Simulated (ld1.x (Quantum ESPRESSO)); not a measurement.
## PBEsol PAW dataset for gallium, scalar-relativistic all-electron reference.

Ga (Z = 31), PAW, made with ld1.x (Quantum ESPRESSO) 7.5 (PBEsol, scalar-relativistic). Core [Ar] 3d10, reference 4s2 4p0 (charge +1). Waves: 4s (bound): rcut 1.40, rcutus 1.55 bohr; 4s channel at -0.75 Ry: rcut 1.40, rcutus 1.55 bohr; 4p (bound, empty): rcut 2.05, rcutus 3.78 bohr; 4p channel at -0.2 Ry: rcut 2.05, rcutus 3.78 bohr. Local part: all-electron potential smoothed inside 1.20 bohr (lloc = -1). Core correction: Bessel-smoothed model core inside 0.70 bohr. Augmentation charge: BESSEL, radius 1.20 bohr.

All-electron outer shells of the reference configuration (PBEsol, scalar-relativistic, ld1.x):

```csv
shell,level (eV),outermost node (bohr),outermost maximum (bohr)
4s,-16.36,0.81,1.85
4p,-9.05,0.87,2.32
```

What the tests gave:

- Ghost test: ghost state, extra bound levels that the all-electron valence spectrum of the same l lacks: s at -99.1 eV (p not tested); a true bound ghost makes a file unfit for plane-wave use (spherical-Bessel basis up to 400 Ry, 20 bohr box)
- Largest excitation error: -124 meV (all-electron minus pseudo) for 4s1 4p0, out of 7 test configurations
- Lowest eigenvalue of the overlap operator: -0.34 (p channel); it is negative, so in a basis up to 400 Ry S is not positive definite and the file is unfit for use

Note: ghost state, extra bound levels that the all-electron valence spectrum of the same l lacks: s at -99.1 eV (p not tested). A true bound ghost makes a file unfit for plane-wave use. Its overlap operator is not positive definite in a basis up to 400 Ry (lowest eigenvalue p -0.34), so the file is unfit for use: the generalised eigenproblem breaks down once the basis is large enough, and its test numbers describe a broken file.

Generation and tests took about 2.2 s on one core of a shared server CPU.
